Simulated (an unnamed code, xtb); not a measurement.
Relative energy of two structures of CH4FNO2W

We compare a, a singlet given by its coordinates, with b, a singlet given by its coordinates. Both are isolated molecules in the gas phase, relaxed with PBE0-D4/def2-SVP.

a (Å):

| atom | x (Å) | y (Å) | z (Å) |
| --- | --- | --- | --- |
| C | -0.1834 | -1.4784 | 1.0621 |
| F | -1.2358 | 2.5917 | 0.1030 |
| N | -0.9749 | 0.3189 | -1.5616 |
| O | 0.1516 | -0.1219 | 0.9192 |
| O | 1.4881 | 1.6372 | -1.2613 |
| W | -0.1254 | 1.1587 | -0.4068 |
| H | 0.7381 | -2.0746 | 1.1548 |
| H | -0.7615 | -1.8315 | 0.1913 |
| H | -0.7820 | -1.6118 | 1.9766 |
| H | 1.6853 | 1.4118 | -2.1772 |

Close contacts (Å): C1–O4 1.40, C1–W6 3.02, F2–W6 1.88, N3–W6 1.66, O4–W6 1.86, O5–W6 1.89, C1–H7 1.10, C1–H8 1.10, C1–H9 1.10, O5–H10 0.96, W6–H10 2.54.

b (Å):

```xyz
10

C    -0.3190   -2.5518    1.1155
F    -4.2326   -1.1332    0.7290
N    -1.3494   -1.6276    0.8046
O    -2.6178   -1.8230   -1.6453
O    -2.1113    0.8473   -0.5597
W    -2.6014   -0.9369   -0.1879
H     0.6185   -2.0190    1.3483
H    -0.5906   -3.1459    2.0042
H    -0.1244   -3.2455    0.2782
H    -1.3521    1.3367   -0.2281
```

Close contacts (Å): C1–N3 1.42, C1–W6 3.08, F2–W6 1.88, N3–W6 1.74, O4–W6 1.71, O5–W6 1.89, C1–H7 1.10, C1–H8 1.10, C1–H9 1.10, O5–H10 0.96, W6–H10 2.59.

Problem. Which of the two would you expect CCSD(T)/def2-SVP electronic energies to favour?

Solution. Structure b; the calculation gives E(b) − E(a) = −18.4 kcal/mol.

Level by level:

```tsv
level	geometry	E(b) − E(a) (kcal/mol)	departure from the last row (kcal/mol)	job, with rough time for the two
GFN2-xTB	GFN2-xTB	−49.6	−31.2	optimisation
r2SCAN-D4/def2-SVP	GFN2-xTB	−21.0	−2.6	single point, 6.3 s
PBE0-D4/def2-SVP	PBE0-D4/def2-SVP	−21.3	−2.9	optimisation, 86 s
HF/def2-SVP	PBE0-D4/def2-SVP	−12.4	+6.0	part of the CCSD(T) run
MP2/def2-SVP	PBE0-D4/def2-SVP	−15.7	+2.7	part of the CCSD(T) run
CCSD(T)/def2-SVP	PBE0-D4/def2-SVP	−18.4		single point, 89 s
```

None of the levels shown reverses the order. The largest departure from CCSD(T)/def2-SVP is that of GFN2-xTB, 31.2 kcal/mol.

With thermal terms from frequencies at re-optimised GFN2-xTB minima (ideal gas, soft modes damped towards free rotors, one conformer each, 298.15 K, 1 atm): on the last row, ΔE + ΔZPE = −18.1, ΔH = −18.1, ΔG = −18.0 kcal/mol.

The T1 diagnostic of structure b is large, so the coupled-cluster value is less sure. The correlated steps freeze 5 core orbitals. Atoms past krypton carry core potentials in the def2 sets and no spin–orbit term is included. Codes used: unnamed code, xtb 6.7.1; the last row on 2 threads of Arm Neoverse V1 on a shared host.
